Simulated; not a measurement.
```xyz
19

C     1.185   -2.135    0.459
O    -0.093   -1.600    0.701
Sn   -0.383    0.274    1.190
C    -2.201    0.388    2.258
O    -0.807    1.179   -0.524
C    -0.328    0.731   -1.743
C     1.093    1.189   -2.002
F     1.534    0.729   -3.179
F     1.932    0.729   -1.052
F     1.211    2.517   -2.014
H     1.982   -1.618    1.011
H     1.191   -3.184    0.769
H     1.441   -2.092   -0.606
H     1.069    0.899    1.833
H    -2.658    1.361    2.080
H    -2.034    0.251    3.325
H    -2.861   -0.396    1.888
H    -0.328   -0.363   -1.842
H    -0.943    1.141   -2.552
```

Total charge 0; spin multiplicity 1. Sn takes the def2 core potential.

Task: List the PBE0/def2-TZVPP orbital energies in eV. (Best estimate.)

Result: the program gave: Occupied: -674.90, -674.87, -674.78, -522.51, -522.34, -284.63, -279.95, -279.18, -278.60, -140.40, -95.08, -95.04, -94.98, -36.70, -34.25, -34.21, -29.60, -29.26, -28.83, -28.77, -28.74, -27.69, -26.94, -21.23, -19.90, -18.68, -18.53, -16.75, -16.70, -15.70, -14.54, -13.44, -13.38, -13.07, -12.88, -12.30, -12.25, -12.21, -11.97, -11.92, -11.76, -11.65, -11.50, -11.05, -9.27, -8.81, -8.29, -8.03, -7.77. Lowest empty: -0.23, 0.06, 0.39, 1.41, 1.87, 2.18, 2.41, 2.62.
